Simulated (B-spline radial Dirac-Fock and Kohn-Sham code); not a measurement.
**Rn⁸¹⁺: scattering cross sections and density moments**

System: radon as Rn⁸¹⁺, configuration [He] 2s2 2p1.

Input of the calculation (task.json; shells as n, l, electrons):

```json
{"items": [{
  "Z": 86,
  "q": 81,
  "cfg": [[1, 0, 2], [2, 0, 2], [2, 1, 1]],
  "A": 222,
  "rrms": 5.6915,
  "do": ["scatter"],
  "s": [0.0, 0.05, 0.1, 0.15, 0.2, 0.25, 0.3, 0.35, 0.4, 0.45, 0.5, 0.6, 0.7, 0.8, 0.9, 1.0, 1.1, 1.2, 1.4, 1.6, 1.8, 2.0, 2.5, 3.0, 3.5, 4.0, 5.0, 6.0],
  "pz": [0, 0.1, 0.14, 0.21, 0.3, 0.43, 0.62, 0.89, 1.3, 1.9, 2.7, 3.8, 5.5, 8.0, 11.0, 17.0, 24.0, 34.0, 49.0, 71.0, 100.0],
  "hv_scatter": [1000, 2000, 5000, 10000, 17479.3, 30000, 50000, 1000000]
}]}
```

Launch: `python xray_run.py task.json out`

The computed values come from a B-spline atomic structure program: relativistic Hartree-Fock (Dirac-Fock) wave functions, averaged over the configuration.

```
Sum of ⟨r⟩                          : 0.2055 bohr
Sum of ⟨r²⟩                         : 0.01304 bohr²
Sum of ⟨1/r⟩                        : 299.57 per bohr
Langevin diamagnetic susceptibility : -0.0103 × 10⁻⁶ cm³/mol
Lamb shielding (α²/3)Σ⟨1/r⟩         : 5318 ppm
```

Coherent scattering is the Thomson cross section weighted by f₀², without anomalous dispersion; incoherent scattering is Klein-Nishina weighted by S. The Lamb formula is the non-relativistic shielding expression. Electron correlation is left out. A dash stands where the photon energy is too low for the impulse approximation behind that column.

```csv
hν (keV),coherent (b),incoherent (b),incoherent per electron (b)
1,16.63,–,–
2,16.62,–,–
5,16.58,–,–
10,16.43,–,–
17.4793,16.02,–,–
30,14.94,–,–
50,12.63,–,–
1000,0.2779,0.9713,0.194
```
